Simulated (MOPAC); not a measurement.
MOPAC input (AM1):

```
AM1 FORCE THERMO(298,298) PRECISE LET CHARGE=1 GEO-OK AUX(PRECISION=9) THREADS=1
FSn

Sn    0.00000000 1    0.00000000 1   -0.27087197 1
F     0.00000000 1    0.00000000 1    1.58236350 1
```

Output:

```
 *******************************************************************************
 **                                                                           **
 **                              MOPAC v23.2.5                                **
 **                                                                           **
 *******************************************************************************
 ** MOPAC's Digital Object Identifier: https://doi.org/10.5281/zenodo.6511958 **
 **                                                                           **
 ** Please cite the open-source release paper for use of this MOPAC version:  **
 ** J. E. Moussa and J. J. P. Stewart (2026)                                  **
 ** MOPAC: An open-source semiempirical molecular orbital program             **
 ** J. Open Source Softw., 11(119), 8025, https://doi.org/10.21105/joss.08025 **
 *******************************************************************************

                              AM1 CALCULATION RESULTS

 *******************************************************************************
 *  AM1        - The AM1 Hamiltonian to be used
 *  GEO-OK     - OVERRIDE INTERATOMIC DISTANCE AND OTHER SAFETY CHECKS
 *
 *
 *
 *                 CHARGE ON SYSTEM = +1
 *
 *
 *
 *  LET        - OVERRIDE SOME SAFETY CHECKS
 *  PRECISE    - TIGHTER CRITERIA TO BE USED
 *  FORCE      - FORCE CALCULATION SPECIFIED
 *  AUX        - OUTPUT AUXILIARY INFORMATION
 *  THERMO     - THERMODYNAMIC QUANTITIES TO BE CALCULATED
 *******************************************************************************
AM1 FORCE THERMO(298,298) PRECISE LET CHARGE=1 GEO-OK AUX(PRECISION=9) THREADS=1
 FSn

   ATOM   CHEMICAL          X               Y               Z
  NUMBER   SYMBOL      (ANGSTROMS)     (ANGSTROMS)     (ANGSTROMS)

     1      Sn          0.00000000  *   0.00000000  *  -0.27087197  *
     2       F          0.00000000  *   0.00000000  *   1.58236350  *

          CARTESIAN COORDINATES

    NO.       ATOM           X           Y           Z

     1        Sn          0.0000      0.0000     -0.2709
     2         F          0.0000      0.0000      1.5824

  F: (AM1): M.J.S. DEWAR AND E. G. ZOEBISCH, THEOCHEM, 180, 1 (1988).
 Sn: (AM1): J. J. P. STEWART, J. MOL. MOD., 10, 155-164 (2004)

           Empirical Formula: Sn F  =     2 atoms

      MOLECULAR POINT GROUP   :   C*v

      RHF CALCULATION, NO. OF DOUBLY OCCUPIED LEVELS = 5

          HEAT OF FORMATION =     104.054833 KCALS/MOLE

          CARTESIAN COORDINATE DERIVATIVES

   NUMBER  ATOM         X            Y            Z

     1      Sn     -0.002382     0.000000     0.000000
     2       F      0.002382     0.000000     0.000000

 DIPOLE           X         Y         Z       TOTAL
 POINT-CHG.    -5.406     0.000     0.000     5.406
 HYBRID         2.941     0.000    -0.000     2.941
 SUM           -2.465     0.000     0.000     2.465

          GRADIENT NORM =   0.00337

          MOLECULAR WEIGHT =  137.69

          ROTATIONAL CONSTANTS IN CM(-1)

          A =    0.00000000   B =    0.29971017   C =    0.29971017

           PRINCIPAL MOMENTS OF INERTIA IN UNITS OF 10**(-40)*GRAM-CM**2

          A =        0.0000   B =       93.3994   C =       93.3994

          ORIENTATION OF MOLECULE IN FORCE CALCULATION

    NO.       ATOM         X         Y         Z

     1         Sn      -0.2557    0.0000    0.0000
     2          F       1.5975    0.0000   -0.0000

    FIRST DERIVATIVES WILL BE USED IN THE CALCULATION OF SECOND DERIVATIVES

    FOR POINT-GROUP C*v  THERE ARE  84 UNIQUE SYMMETRY FUNCTIONS.

(To convert to Hartree/Bohr^2, multiply by (10^(-21) x N x a0^2)/(4.184 x 627.51) =  0.0642)

           FORCE MATRIX IN MILLIDYNES/ANGSTROM

                 Sn  1       F  2
 ------------------------------
    Sn    1   5.340129
     F    2   5.340066   5.340003

          HEAT OF FORMATION =     104.054833 KCALS/MOLE

          ZERO POINT ENERGY       1.063 KCAL/MOL

           NORMAL COORDINATE ANALYSIS (Total motion = 1 Angstrom)

   Root No.       1

                 1 Sig

                 743.9

           1   -0.1380
           2    0.0000
           3    0.0000
           4    0.8620
           5    0.0000
           6   -0.0000

           MASS-WEIGHTED COORDINATE ANALYSIS (NORMAL COORDINATES)

   Root No.       1

                 1 Sig

                 743.9

           1   -0.3715
           2    0.0000
           3    0.0000
           4    0.9284
           5    0.0000
           6   -0.0000

          DESCRIPTION OF VIBRATIONS

 VIBRATION          1    1Sig        ATOM PAIR     ENERGY CONTRIBUTION    RADIAL
 FREQUENCY           743.93         Sn1 -- F 2        +100.0% (100.0%)    100.0%
 TRANSITION DIPOLE   2.1977
 TRAVEL (Ang.)       0.0744
 REDUCED MASS       16.3770
 EFFECTIVE MASS     27.6732
 FORCE CONSTANT      5.3401

      SYMMETRY NUMBER FOR POINT-GROUP C*v =  1

          SYSTEM IS A GROUND STATE

 FSn

          MOLECULE IS LINEAR

          THERE ARE  1 GENUINE VIBRATIONS IN THIS SYSTEM
          THIS THERMODYNAMICS CALCULATION IS LIMITED TO
          MOLECULES WHICH HAVE NO INTERNAL ROTATIONS

                    CALCULATED THERMODYNAMIC PROPERTIES
                                          *
   TEMP. (K)   PARTITION FUNCTION   H.O.F.    ENTHALPY  HEAT CAPACITY ENTROPY
                                   KCAL/MOL   CAL/MOLE    CAL/K/MOL  CAL/K/MOL

 298.00  VIB.     0.1028D+01                    60.2579     0.7469     0.2577
         ROT.     0.6911D+03                   592.1869     1.9872    14.9800
         INT.     0.7106D+03                   652.4448     2.7341    15.2377
         TRA.     0.1562D+28                  1480.4672     4.9680    40.6691
         TOT.                      104.055    2132.9119     7.7021    55.9069

   *: NOTE: HEATS OF FORMATION ARE RELATIVE TO THE
            ELEMENTS IN THEIR STANDARD STATE AT 298K
              (=  Standard Enthalpy of Formation).

            Hvib:  Zero-point energy is not included.
                   frequencies of less than zero cm-1 are not included.
            Hrot = (3/2)RT
            Htra = (3/2)RT + pV = (5/2)RT

            Heat capacity is Cp, not Cv

          For more information, see: HTTP://OpenMOPAC.net/Manual/thermochemistry.html

           FORCE CONSTANT IN CARTESIAN COORDINATES (Millidynes/A)

    ATOM   CHEMICAL       X               Y               Z
   NUMBER   SYMBOL  FORCE CONSTANT  FORCE CONSTANT  FORCE CONSTANT

      1      Sn        5.340066       -0.000005       -0.000005
      2       F        5.340067       -0.000005       -0.000005

 **********************
 *                    *
 * JOB ENDED NORMALLY *
 *                    *
 **********************

 == MOPAC DONE ==
```

The dipole moment of an ion depends on the origin.
